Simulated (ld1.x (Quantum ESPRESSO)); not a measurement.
Logarithmic derivatives: C, PAW

ld1.x (Quantum ESPRESSO) 7.5 input, shortened:

```
&input
   title='C', zed=6., rel=0, dft='PBESOL', iswitch=3,
   config='[He] 2s1.75 2p2.25 3d-2'
 /
 &inputp
   pseudotype=3, lpaw=.true., tm=.true., lloc=-1, rcloc=1.05,
   nlcc=.true., new_core_ps=.true., rcore=1.00,
   which_augfun='BG', rmatch_augfun=1.15
 /
6
2S  1  0   1.75   0.00  1.00  1.15  0.0
2S  1  0   0.00   4.15  1.00  1.15  0.0
2P  2  1   2.25   0.00  1.55  1.70  0.0
2P  2  1   0.00   3.30  1.55  1.70  0.0
3D  3  2  -2.00   0.20  1.65  1.80  0.0
3D  3  2  -2.00   2.10  1.65  1.80  0.0
 &test
   configts(1)='2s1.75 2p2.25'
 /
```

The phase is arctan(r·u′/u) with u = r·R(r), unwrapped; energies in Ry, scanned from -3 to 5 Ry. A pole is an energy at which the radial function vanishes at the test radius. The pseudo phase is shifted by a multiple of π to meet the all-electron one at the reference energy, and phase errors are pseudo minus all-electron; the curves can meet again beyond the range given. Levels narrower than the energy grid can be missing from the lists of poles.

| channel | radius (bohr) | reference energy (Ry) | poles, all-electron | poles, pseudo | unbroken range about the reference energy with phases within 0.05 rad | phase error 1 Ry above the reference energy (rad) |
| --- | --- | --- | --- | --- | --- | --- |
| s | 1.94 | -1.01 | 0.30 | 0.30 | the whole range | -0.000 |
| p | 1.94 | -0.39 | 0.78 | 0.77 | below 4.3 | -0.003 |
| d | 1.94 | 0.20 | none | none | the whole range | +0.000 |

The ghost test of this file was not conclusive. Its overlap operator is not positive definite in a basis up to 400 Ry (lowest eigenvalue d -2.97), so the file is unfit for use: the generalised eigenproblem breaks down once the basis is large enough, and its test numbers describe a broken file.

Phases in the p channel:

| E (Ry) | all-electron | pseudo |
| --- | --- | --- |
| -3.00 | 1.234 | 1.230 |
| -2.52 | 1.189 | 1.185 |
| -2.04 | 1.121 | 1.117 |
| -1.56 | 1.000 | 0.995 |
| -1.08 | 0.721 | 0.716 |
| -0.60 | -0.118 | -0.120 |
| -0.12 | -1.093 | -1.094 |
| 0.36 | -1.435 | -1.438 |
| 0.84 | -1.585 | -1.589 |
| 1.32 | -1.680 | -1.684 |
| 1.80 | -1.759 | -1.762 |
| 2.28 | -1.839 | -1.841 |
| 2.76 | -1.938 | -1.939 |
| 3.24 | -2.085 | -2.085 |
| 3.72 | -2.344 | -2.348 |
| 4.20 | -2.860 | -2.900 |
| 4.68 | -3.588 | -3.688 |

Cost: the run behind this took 0.96 s on one thread (processor not recorded).
